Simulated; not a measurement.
All-electron atom: Br4+ in [Ar] 3d10 4s2 4p1 (the NIST ground configuration). Calculated with a radial shooting solver on a logarithmic mesh with Libxc functionals: scalar-relativistic Kohn-Sham, r2SCAN, spin-polarised, spherical densities, finite nucleus; open shells are filled with parallel spins first; meta-GGA in the generalised Kohn-Sham scheme; Fermi nuclear charge, rms radius 4.1629 fm.

Local quantities along the radius. ELF = 1/(1 + alpha^2) is the electron localisation function; alpha = (tau - tau_W)/tau_unif compares the Pauli kinetic energy density with that of the uniform gas (summed over spins); r v_xc is r times the local exchange-correlation potential of spin up (hartree bohr, multiplicative part alone). tau is taken from the large components.

r (bohr)	ELF	alpha	r v_xc
0.002775	1.000	0.02011	-0.1333
0.003154	1.000	0.02063	-0.1453
0.003585	1.000	0.02130	-0.1586
0.004107	1.000	0.02221	-0.1745
0.004668	0.999	0.02329	-0.1912
0.005305	0.999	0.02464	-0.2096
0.006078	0.999	0.02644	-0.2311
0.006908	0.999	0.02858	-0.2533
0.007851	0.999	0.03125	-0.2775
0.008995	0.999	0.03489	-0.3053
0.01022	0.998	0.03930	-0.3334
0.01162	0.998	0.04502	-0.3633
0.01331	0.997	0.05312	-0.3968
0.01513	0.996	0.06346	-0.4299
0.0172	0.994	0.07762	-0.4642
0.0197	0.990	0.09897	-0.5019
0.02239	0.984	0.1281	-0.5385
0.02545	0.972	0.1709	-0.5764
0.02916	0.946	0.2401	-0.6177
0.03314	0.896	0.3400	-0.6529
0.03766	0.806	0.4910	-0.6675
0.04315	0.654	0.7273	-0.6286
0.04904	0.489	1.022	-0.5617
0.05574	0.360	1.334	-0.5595
0.06386	0.297	1.539	-0.6219
0.07258	0.310	1.493	-0.6989
0.08249	0.390	1.251	-0.7187
0.0945	0.529	0.9429	-0.8567
0.1074	0.660	0.7171	-0.9512
0.1221	0.749	0.5784	-1.006
0.1399	0.789	0.5170	-1.037
0.159	0.775	0.5387	-1.067
0.1807	0.696	0.6614	-1.065
0.207	0.520	0.9612	-0.9495
0.2352	0.335	1.409	-0.8575
0.2674	0.248	1.742	-0.9491
0.3063	0.291	1.562	-0.8681
0.3482	0.446	1.115	-1.153
0.3957	0.623	0.7781	-1.304
0.4533	0.737	0.5971	-1.386
0.5152	0.776	0.5370	-1.378
0.5856	0.767	0.5516	-1.367
0.6709	0.703	0.6500	-1.312
0.7625	0.578	0.8545	-1.157
0.8667	0.400	1.225	-0.9379
0.9929	0.243	1.764	-0.8814
1.128	0.198	2.015	-0.8737
1.283	0.265	1.667	-0.9954
1.469	0.464	1.076	-0.9909
1.67	0.658	0.7206	-0.9663
1.898	0.745	0.5843	-0.9370
2.175	0.723	0.6195	-0.8433
2.472	0.587	0.8380	-0.5587
2.809	0.341	1.391	-0.1174
3.218	0.107	2.887	0.07785
3.658	0.022	6.709	-0.1062
4.157	0.003	18.11	-0.09606
4.763	0.000	62.20	-0.05241

On this mesh the ELF has minima near r = 0.064, 0.27, 1.1 bohr, which separate the shells, and maxima near 0.14 (0.79), 0.52 (0.78), 1.9 (0.75).

Cost: the run behind this took 0.21 s of wall time on one thread (processor not recorded).
